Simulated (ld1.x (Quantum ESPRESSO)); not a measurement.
## Building the TM potential for Po (Z = 84) (LDA (PZ), fully relativistic).

```
Element                 : Po (Z = 84)
Generator               : ld1.x (Quantum ESPRESSO) 7.5
Type                    : norm-conserving Troullier–Martins (Kleinman–Bylander form)
Functional              : LDA (PZ)
Relativity              : fully relativistic
Frozen core             : [Xe] 4f14
Valence charge          : 16
Reference configuration : 5d10 6s1.5 6p4.5
Partial waves           : 6s (bound): rc 1.65 bohr; 6p (bound): rc 2.25 bohr; 5d (bound): rc 1.20 bohr
Local potential         : all-electron potential smoothed inside 1.10 bohr (lloc = -2)
Core correction         : none
```

Open shells are filled in proportion to 2j + 1 (rel_dist='average').

Poles of the logarithmic derivatives, all-electron (AE) and pseudo (PS). s: poles at 0.1 (AE) and 0.0 (PS) Ry. p1/2: poles at 1.4 (AE) and -3.2, 1.4 (PS) Ry. p3/2: poles at 2.3 (AE) and -4.8, 2.2 (PS) Ry. d3/2: poles at -2.5 (AE) and -2.5, 5.0 (PS) Ry. d5/2: poles at -2.3 (AE) and -2.3 (PS) Ry. Test radius 2.46 bohr.

* Cutoffs needed: 90 Ry and 120 Ry (the cutoffs (Ry, on a coarse ladder) from which the occupation-weighted sum of valence levels, in a spherical-Bessel basis at the reference potential, stays within 10 and 1 mRy of its value at 400 Ry)
* Ghost test: ghost states, extra bound levels that the all-electron valence spectrum of the same l lacks: s at -147.5 eV, p3/2 at -65.4 eV, p1/2 at -43.4 eV; a true bound ghost makes a file unfit for plane-wave use (spherical-Bessel basis up to 400 Ry, 20 bohr box)
* Largest excitation error: +32 meV (all-electron minus pseudo) for 5d10 6s2 6p0, out of 7 test configurations

Cost: the calculation behind this took 3.7 s (wall time) on one thread (processor not recorded).
